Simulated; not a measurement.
All-electron atom: a nucleus of charge 104.8 with 103 electrons in [Rn] 5f14 6d1 7s2. All-electron calculation, scalar-relativistic Kohn-Sham, PBE, spin-unpolarised, spherical densities, finite nucleus; Fermi nuclear charge, rms radius 5.95 fm (estimated from 0.836 A^(1/3) + 0.57 fm). Program: a radial shooting solver on a logarithmic mesh with Libxc functionals.

Normalised radial functions P(r) = r R(r), r in bohr:

r	7s
0.002275	0.0566
0.002649	0.0588
0.003108	0.0604
0.003618	0.0609
0.004246	0.0602
0.004943	0.0579
0.005801	0.0535
0.006753	0.0470
0.007925	0.0375
0.009226	0.0256
0.01083	0.0101
0.0126	-0.0071
0.01467	-0.0261
0.01722	-0.0468
0.02005	-0.0650
0.02352	-0.0801
0.02739	-0.0875
0.03214	-0.0845
0.03741	-0.0690
0.0439	-0.0384
0.05111	0.0024
0.05998	0.0513
0.06983	0.0936
0.08194	0.1201
0.09539	0.1161
0.1119	0.0743
0.1303	0.0034
0.1529	-0.0840
0.178	-0.1490
0.2089	-0.1648
0.2432	-0.1121
0.2854	0.0041
0.3323	0.1318
0.3868	0.2204
0.454	0.2196
0.5285	0.1151
0.6202	-0.0685
0.722	-0.2440
0.8473	-0.3522
0.9864	-0.3365
1.157	-0.1912
1.348	0.0340
1.581	0.3009
1.841	0.5219
2.16	0.6714
2.515	0.7130
2.951	0.6554
3.436	0.5308
4.032	0.3705
4.694	0.2298
5.508	0.1183
6.413	0.0527
7.525	0.0182
8.761	0.0053

7s: eigenvalue -19.569 eV, 6 radial nodes at r = 0.0119, 0.0507, 0.131, 0.284, 0.587, 1.32 bohr, <r> = 2.78 bohr, 90 % of the charge inside 3.97 bohr.

The calculation behind this took 0.19 s of wall time on one thread (processor not recorded).
